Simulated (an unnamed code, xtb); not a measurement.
One start relaxed at several levels (xtb for GFN2-xTB, else the unnamed code in def2-TZVP; correlated levels with the program's default frozen cores; the unnamed code runs restricted): C2H7FSi, drawn as C[SiH2]CF.

```xyz
11

Si    -0.7367     0.1258     0.1311
C      0.2220     0.7743    -1.3337
F      1.2730     1.5533    -0.8896
C      0.3803    -0.9260     1.1945
H     -1.8646    -0.6880    -0.3452
H     -1.2457     1.2554     0.9229
H     -0.4482     1.3865    -1.9713
H      0.6167    -0.0783    -1.9236
H     -0.1932    -1.3138     2.0612
H      1.2302    -0.3127     1.5578
H      0.7666    -1.7764     0.5959
```
Charge 0, spin multiplicity 1.

MP2 started from a stationary point reached with PBE/def2-TZVP. Bonds are judged by distance (1.2 times the sum of covalent radii, 1.32 for bridging hydrogen, 1.5 where pieces are held stiffly; atoms across a flat four-ring of two O, N, S or halogen bridges, and doubly bridged s-block atoms, are not joined).

```
level     first stationary point  lowering from it (kcal/mol)  final structure  point group  C–F bonds (Å)  C–Si bonds (Å)   C–H bonds (Å)  lowest mode (cm⁻¹)  rough cost (core-s, shared machine)
--------  ----------------------  ---------------------------  ---------------  -----------  -------------  --------------  --------------  ------------------  -----------------------------------
GFN2-xTB                 minimum                          0.0       same bonds           C1          1.383  1.895 to 1.921  1.086 to 1.093                  62                                    -
PBE                      minimum                          0.0       same bonds           C1          1.415  1.878 to 1.908  1.099 to 1.104                  83                                  200
PBE0                     minimum                          0.0       same bonds           C1          1.395  1.867 to 1.897  1.092 to 1.096                  85                                  400
MP2                      minimum                          0.0       same bonds           C1          1.406  1.868 to 1.897  1.091 to 1.094                  89       900 (from a pre-relaxed start)
```

GFN2-xTB: Another start of this set ends 48.9 kcal/mol lower at this level (CC[SiH2]F; C1).
PBE: Another start of this set ends 57.9 kcal/mol lower at this level (C[SiH](C)F; Cs).
PBE0: Another start of this set ends 59.8 kcal/mol lower at this level (C[SiH](C)F; Cs).
MP2: Another start of this set ends 64.8 kcal/mol lower at this level (C[SiH](C)F; Cs).
